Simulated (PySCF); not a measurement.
Deuteron quadrupole couplings in (HMg-mu-Me)2

Compound: (HMg-mu-Me)2, C2H8Mg2.
Cartesian coordinates in Å at the PBE0-D3(BJ)/def2-SVP level; atoms count from 1:
```xyz
12
C2H8Mg2 angstrom
Mg    -0.084    1.254    0.547
H     -0.232    2.791    1.274
C     -1.688   -0.328    0.509
Mg     0.087   -1.258   -0.539
H      0.263   -2.826   -1.190
C      1.682    0.334   -0.525
H     -1.798   -0.483    1.600
H     -2.187   -1.212    0.066
H     -2.392    0.491    0.259
H      2.445   -0.203    0.071
H      2.021    1.389   -0.495
H      1.883    0.051   -1.577
```

Level: PBE0/pcSseg-1 (PySCF, non-relativistic); Q(2H) = 0.00286 b; rigid geometry, the same for H and D, with no vibrational averaging.

Question: What are Vzz, η and χzz (234.96 MHz × Q × Vzz) at all hydrogens?

Answer: 
| atom | bonded to | bond length (Å) | Vzz (au) | η | χzz (kHz) |
| --- | --- | --- | --- | --- | --- |
| H2 | Mg1 | 1.706 | 0.0853 | 0.02 | 57 |
| H5 | Mg4 | 1.706 | 0.0853 | 0.02 | 57 |
| H7 | C3 | 1.107 | 0.2968 | 0.07 | 199 |
| H8 | C3 | 1.108 | 0.2919 | 0.02 | 196 |
| H9 | C3 | 1.108 | 0.2930 | 0.06 | 197 |
| H10 | C6 | 1.107 | 0.2967 | 0.07 | 199 |
| H11 | C6 | 1.108 | 0.2919 | 0.02 | 196 |
| H12 | C6 | 1.108 | 0.2932 | 0.06 | 197 |

Question: Average by the element that carries the hydrogen.

Answer: on Mg: 57 kHz over 2 positions, mean bond length 1.706 Å; on C: 198 kHz over 6 positions, mean bond length 1.108 Å.

Question: Give the 2H NMR doublet splittings at H11 for a magnetic field along the z, y and x axes of the gradient: 3χ/2, 3χ(1 + η)/4, 3χ(1 − η)/4.

Answer: With |χ| = 196.2 kHz and η = 0.020: 294, 150 and 144 kHz, to first order and without motion.

Isolated species at its PBE0-D3(BJ)/def2-SVP geometry, gas phase. The basis is small and wasn't made for field gradients, so the couplings can be 20 % off.

The run behind these numbers computed NMR shieldings as well. Time: 6.4 s. Hardware: Arm Neoverse V1, one thread, no GPU (shared host).
